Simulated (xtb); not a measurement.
xtb input:

```bash
xtb mol.xyz --gfn 2 --ohess tight --chrg 0 --uhf 2
```
mol.xyz:
```
3

Zn    -0.00165135    -0.00417127     0.03489724
F     -0.21685200     1.27665965    -1.12233867
F      0.23563856    -1.22149289     1.11348647
```

Task: What final total energy does it print?

Result: -9.94802 Eh (GFN2-xTB). This is triplet ZnF₂ (`--uhf 2`), which relaxes from the nearly linear start to a bent C2v minimum. It is an excited state: the ground state of ZnF₂ is a linear closed-shell singlet.
